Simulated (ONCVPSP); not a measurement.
Logarithmic derivatives: Al (Z = 13), ONCV

* Element: aluminium (Al)
* Generator: ONCVPSP 4.0.1
* Type: optimised norm-conserving Vanderbilt (ONCV)
* Functional: LDA (Perdew-Zunger)
* Relativity: scalar-relativistic
* Frozen core: [Ne]
* Valence charge: 3
* Reference configuration: 3s2 3p0.5 (charge +0.5)
* Partial waves: 3s: rc 2.10 bohr, ncon 3, nbas 6, qcut 2.5 1/bohr, 2 projectors, debl 0.8 Ha; 3p: rc 2.75 bohr, ncon 5, nbas 9, qcut 3.6 1/bohr, 2 projectors, debl 2.9 Ha; d scattering state at 0.04 Ha: rc 2.20 bohr, ncon 4, nbas 8, qcut 4.6 1/bohr, 2 projectors, debl 2.3 Ha
* Local potential: polynomial inside 1.95 bohr (lpopt 1, dvloc0 0 Ha)
* Core correction: Teter function, fcfact 2.25, rcfact 1.5

The phase is arctan(r·R′/R) of the radial function R(r), unwrapped; energies in Ha, scanned from -2 to 5 Ha. A pole is an energy at which the radial function vanishes at the test radius. The pseudo phase is shifted by a multiple of π to meet the all-electron one at the reference energy, and phase errors are pseudo minus all-electron; the curves can meet again beyond the range given. Levels narrower than the energy grid can be missing from the lists of poles.

```
channel  radius (bohr)  reference energy (Ha)  poles, all-electron  poles, pseudo  unbroken range about the reference energy with phases within 0.05 rad  phase error 1 Ha above the reference energy (rad)
      s           2.13                  -0.41                 0.96     0.96, 4.22                                                              below 2.4                                             -0.000
      p           2.79                  -0.21           0.42, 3.30     0.42, 3.29                                                              below 1.4                                             -0.004
      d           2.24                   0.04                 1.43           1.44                                                        the whole range                                             +0.000
```

Phases in the p channel:

```json
{"E (Ha)": "-1.98", "all-electron": "1.322", "pseudo": "1.321"}
{"E (Ha)": "-1.80", "all-electron": "1.302", "pseudo": "1.302"}
{"E (Ha)": "-1.62", "all-electron": "1.278", "pseudo": "1.277"}
{"E (Ha)": "-1.44", "all-electron": "1.246", "pseudo": "1.245"}
{"E (Ha)": "-1.26", "all-electron": "1.203", "pseudo": "1.202"}
{"E (Ha)": "-1.08", "all-electron": "1.141", "pseudo": "1.139"}
{"E (Ha)": "-0.90", "all-electron": "1.041", "pseudo": "1.040"}
{"E (Ha)": "-0.72", "all-electron": "0.860", "pseudo": "0.858"}
{"E (Ha)": "-0.54", "all-electron": "0.463", "pseudo": "0.461"}
{"E (Ha)": "-0.36", "all-electron": "-0.338", "pseudo": "-0.338"}
{"E (Ha)": "-0.18", "all-electron": "-0.997", "pseudo": "-0.997"}
{"E (Ha)": "0.00", "all-electron": "-1.294", "pseudo": "-1.294"}
{"E (Ha)": "0.18", "all-electron": "-1.446", "pseudo": "-1.446"}
{"E (Ha)": "0.36", "all-electron": "-1.543", "pseudo": "-1.545"}
{"E (Ha)": "0.54", "all-electron": "-1.620", "pseudo": "-1.622"}
{"E (Ha)": "0.72", "all-electron": "-1.694", "pseudo": "-1.697"}
{"E (Ha)": "0.90", "all-electron": "-1.779", "pseudo": "-1.785"}
{"E (Ha)": "1.08", "all-electron": "-1.903", "pseudo": "-1.913"}
{"E (Ha)": "1.26", "all-electron": "-2.139", "pseudo": "-2.159"}
{"E (Ha)": "1.44", "all-electron": "-2.732", "pseudo": "-2.784"}
{"E (Ha)": "1.62", "all-electron": "-3.718", "pseudo": "-3.755"}
{"E (Ha)": "1.80", "all-electron": "-4.199", "pseudo": "-4.210"}
{"E (Ha)": "1.98", "all-electron": "-4.392", "pseudo": "-4.396"}
{"E (Ha)": "2.16", "all-electron": "-4.493", "pseudo": "-4.494"}
{"E (Ha)": "2.34", "all-electron": "-4.555", "pseudo": "-4.556"}
{"E (Ha)": "2.52", "all-electron": "-4.599", "pseudo": "-4.599"}
{"E (Ha)": "2.70", "all-electron": "-4.633", "pseudo": "-4.633"}
{"E (Ha)": "2.88", "all-electron": "-4.660", "pseudo": "-4.660"}
{"E (Ha)": "3.06", "all-electron": "-4.684", "pseudo": "-4.684"}
{"E (Ha)": "3.24", "all-electron": "-4.705", "pseudo": "-4.706"}
{"E (Ha)": "3.42", "all-electron": "-4.726", "pseudo": "-4.728"}
{"E (Ha)": "3.60", "all-electron": "-4.746", "pseudo": "-4.750"}
{"E (Ha)": "3.78", "all-electron": "-4.768", "pseudo": "-4.774"}
{"E (Ha)": "3.96", "all-electron": "-4.792", "pseudo": "-4.803"}
{"E (Ha)": "4.14", "all-electron": "-4.821", "pseudo": "-4.840"}
{"E (Ha)": "4.32", "all-electron": "-4.858", "pseudo": "-4.896"}
{"E (Ha)": "4.50", "all-electron": "-4.911", "pseudo": "-4.993"}
{"E (Ha)": "4.68", "all-electron": "-4.995", "pseudo": "-5.225"}
{"E (Ha)": "4.86", "all-electron": "-5.159", "pseudo": "-6.112"}
```

The ONCVPSP run behind this took 2.6 s (wall time) on one thread (processor not recorded).
